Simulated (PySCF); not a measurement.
Constitutional and geometric isomers with formula H3FSi3. All species are isolated molecules in the gas phase. Strings in code marks are SMILES.

Quantity: electronic energy of isomers of H3FSi3 relative to `F[SiH]1[SiH]=[SiH]1`, in kcal/mol.

Level 1: r2SCAN-D4/def2-TZVP (PySCF)
Level 2: B3LYP/3-21G // r2SCAN-D4/def2-TZVP (PySCF)
Level 3: M06-2X/6-31G* // r2SCAN-D4/def2-TZVP (PySCF)
Level 4: PBE/6-31G* // r2SCAN-D4/def2-TZVP (PySCF)

```tsv
species	level 1	level 2	level 3	level 4
`F[Si]1=[SiH][SiH2]1`	6.98	7.75	7.45	6.18
```
